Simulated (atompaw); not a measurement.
# V PAW (atompaw): all-electron and pseudo phase curves

- Element: vanadium
- Generator: atompaw 4.2.0.5
- Type: PAW
- Functional: LDA (PW92)
- Relativity: non-relativistic
- Frozen core: [Ne]
- Valence charge: 13
- Reference configuration: 3s2 3p6 3d3 4s1.5 4p0.5
- Partial waves: 3s (bound): rc 1.25 bohr; 4s (bound): rc 1.60 bohr; 3p (bound): rc 1.60 bohr; 4p (bound): rc 1.55 bohr; 3d (bound): rc 1.60 bohr; 3d channel at -0.1 Ry: rc 1.35 bohr
- Local potential: bessel scheme, radius 1.35 bohr
- Core correction: smooth core density matched at 1.55 bohr
- Augmentation charge: sinc compensation charge, radius 1.45 bohr; PAW radius 1.60 bohr; waves and projectors: custom rrkj vanderbiltortho

The phase is arctan(r·u′/u) with u = r·R(r), unwrapped; energies in Ry, scanned from -7 to 5 Ry. A pole is an energy at which the radial function vanishes at the test radius. The pseudo phase is shifted by a multiple of π to meet the all-electron one at the reference energy, and phase errors are pseudo minus all-electron; the curves can meet again beyond the range given. Levels narrower than the energy grid can be missing from the lists of poles.

Problem. For each channel, where are the poles, and over which energies does the pseudopotential scatter like the atom?

Solution.

| channel | radius (bohr) | reference energy (Ry) | poles, all-electron | poles, pseudo | unbroken range about the reference energy with phases within 0.05 rad | phase error 1 Ry above the reference energy (rad) |
| --- | --- | --- | --- | --- | --- | --- |
| s | 1.60 | -0.38 | -4.22 | -4.22 | the whole range | +0.000 |
| p | 1.60 | -0.14 | -2.16 | -2.16 | below 4.9 | -0.000 |
| d | 1.60 | -0.46 | 1.05 | 1.05 | the whole range | -0.000 |

Phases in the d channel:

```json
{"E (Ry)": "-7.00", "all-electron": "1.326", "pseudo": "1.326"}
{"E (Ry)": "-6.52", "all-electron": "1.316", "pseudo": "1.316"}
{"E (Ry)": "-6.04", "all-electron": "1.304", "pseudo": "1.304"}
{"E (Ry)": "-5.56", "all-electron": "1.291", "pseudo": "1.291"}
{"E (Ry)": "-5.08", "all-electron": "1.276", "pseudo": "1.276"}
{"E (Ry)": "-4.60", "all-electron": "1.257", "pseudo": "1.257"}
{"E (Ry)": "-4.12", "all-electron": "1.234", "pseudo": "1.234"}
{"E (Ry)": "-3.64", "all-electron": "1.204", "pseudo": "1.204"}
{"E (Ry)": "-3.16", "all-electron": "1.165", "pseudo": "1.165"}
{"E (Ry)": "-2.68", "all-electron": "1.110", "pseudo": "1.110"}
{"E (Ry)": "-2.20", "all-electron": "1.025", "pseudo": "1.025"}
{"E (Ry)": "-1.72", "all-electron": "0.876", "pseudo": "0.876"}
{"E (Ry)": "-1.24", "all-electron": "0.557", "pseudo": "0.557"}
{"E (Ry)": "-0.76", "all-electron": "-0.177", "pseudo": "-0.177"}
{"E (Ry)": "-0.28", "all-electron": "-0.966", "pseudo": "-0.966"}
{"E (Ry)": "0.20", "all-electron": "-1.324", "pseudo": "-1.324"}
{"E (Ry)": "0.68", "all-electron": "-1.492", "pseudo": "-1.492"}
{"E (Ry)": "1.16", "all-electron": "-1.591", "pseudo": "-1.591"}
{"E (Ry)": "1.64", "all-electron": "-1.660", "pseudo": "-1.660"}
{"E (Ry)": "2.12", "all-electron": "-1.716", "pseudo": "-1.716"}
{"E (Ry)": "2.60", "all-electron": "-1.767", "pseudo": "-1.767"}
{"E (Ry)": "3.08", "all-electron": "-1.818", "pseudo": "-1.817"}
{"E (Ry)": "3.56", "all-electron": "-1.873", "pseudo": "-1.872"}
{"E (Ry)": "4.04", "all-electron": "-1.938", "pseudo": "-1.936"}
{"E (Ry)": "4.52", "all-electron": "-2.021", "pseudo": "-2.017"}
{"E (Ry)": "5.00", "all-electron": "-2.133", "pseudo": "-2.125"}
```

Cost: the atompaw run behind this took 1.7 s on one thread (processor not recorded). Command: `atompaw < V.input > V.log`.
